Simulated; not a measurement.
Program: an electronic-structure code. Geometries: PBE0-D4/def2-TZVP. ΔE: electronic, gas phase. CCSD(T)/CBS adds triple-zeta CCSD(T) − MP2 to the extrapolated MP2 energy (def2 sets, frozen cores). This one scheme is used for every species. DFT in def2-TZVPP. One conformer a species, not always the lowest.

Reaction (redistribution): `N[SiH]([SiH3])Cl` + `C[S][Al]([Cl])[Cl]` → `CS[SiH](N)[SiH3]` + `[Cl][Al]([Cl])[Cl]`

```tsv
species	r2SCAN energy (Eh)
`N[SiH]([SiH3])Cl`	-1097.56768
`C[S][Al]([Cl])[Cl]`	-1601.05113
`CS[SiH](N)[SiH3]`	-1075.43733
`[Cl][Al]([Cl])[Cl]`	-1623.18262
```

Work out ΔE.

ΔE = (-1075.43733) + (-1623.18262) − (-1097.56768) − (-1601.05113) = -0.00114 Eh = -3.0 kJ/mol. CCSD(T)/CBS gives -4.5 kJ/mol.

Largest T1 diagnostic among the species: 0.012.

The D4 term adds −4.1 kJ/mol with B3LYP and −2.4 kJ/mol with PBE0; it sums over pairs of atoms, weighted by their polarisabilities, and B3LYP, whose exchange is more repulsive, gets the larger term. In def2-TZVPP, CCSD(T) changes the Hartree–Fock value by −3.4 kJ/mol (the triples alone add −0.2 kJ/mol) and MP2 changes it by −3.9 kJ/mol.

B3LYP here is the variant with VWN-RPA as its local correlation; programs differ in this.

Wall-clock times of runs on species here: PBE0-D4/def2-TZVP vibrational analysis (3 runs), 11 s to 4.3 min each. They ran on 2 to 4 threads of AMD EPYC or AMD EPYC 9R45 (where recorded). Some shared hosts; development build.
